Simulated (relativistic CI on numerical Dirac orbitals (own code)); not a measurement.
**One change at a time: Sg L**

Base calculation: Dirac-Coulomb-Breit CI, KLI orbitals optimised for each configuration, a model potential for QED, unscaled Slater integrals.

Configuration list (outside the closed core [Ar] 3d10): 4s²4p⁶4d¹⁰4f¹¹, 4s²4p⁶4d⁹4f¹², 4s²4p⁶4d¹⁰4f¹⁰5s, 4s²4p⁶4d⁸4f¹³, 4s²4p⁶4d¹⁰4f⁹5s², 4s²4p⁵4d¹⁰4f¹², 4s²4p⁶4d¹⁰4f¹⁰5p, 4s²4p⁶4d¹⁰4f¹⁰5d, 4s²4p⁴4d¹⁰4f¹³, 4s4p⁶4d¹⁰4f¹², 4s²4p⁵4d⁹4f¹³, 4p⁶4d¹⁰4f¹³, 4s4p⁶4d⁹4f¹³, 4s4p⁵4d¹⁰4f¹³, 4s4p⁶4d¹⁰4f¹¹5s, 4p⁶4d¹⁰4f¹²5s. Levels of other configurations are missing.

Variants: (1) configuration mixing switched off. Shifts of the energy above 4s²4p⁶4d¹⁰4f¹¹ ⁴I°15/2, in cm⁻¹, for the lowest level and the first level of each name with at least 55 % of one term (blank where a level changes its place among those of its configuration and J or its character, or is not in the variant):

```tsv
Level	Base	Δ(1)
4s²4p⁶4d¹⁰4f¹¹ ⁴I°15/2	0	0
4s²4p⁶4d¹⁰4f¹¹ ²D°5/2	128465	+6422
4s²4p⁶4d¹⁰4f¹¹ ⁴I°13/2	214753	-128
4s²4p⁶4d¹⁰4f¹¹ ⁴F°7/2	272128	+2877
4s²4p⁶4d¹⁰4f¹¹ ²K°15/2	279662	-3
4s²4p⁶4d¹⁰4f¹¹ ⁴G°9/2	300055	+3005
4s²4p⁶4d¹⁰4f¹¹ ²P°1/2	319807	+7009
4s²4p⁶4d¹⁰4f¹¹ ²I°13/2	327029	+1822
4s²4p⁶4d¹⁰4f¹¹ ²L°17/2	343152	-897
4s²4p⁶4d¹⁰4f¹¹ ⁴D°7/2	349301	+4518
4s²4p⁶4d¹⁰4f¹¹ ²G°7/2	438476	+4952
4s²4p⁶4d¹⁰4f¹¹ ⁴I°11/2	453382	+799
4s²4p⁶4d¹⁰4f¹¹ ²K°13/2	524964	+983
4s²4p⁶4d¹⁰4f¹¹ ²L°15/2	556995	-610
```

At this charge energies of transitions that change n are usually good to better than 1 %, and those within a shell (Δn = 0) to a few per cent.

Ionisation energy from the two ground configurations alone: base 2691.59 eV.

LS names give the leading component of a level, which can be under half, so a name can repeat, a term be missing and a line seem to break the LS rules.

Of two timed runs behind this, the shorter needed 2.9 s of wall time and the longer 3 s, on one thread (processor not recorded).
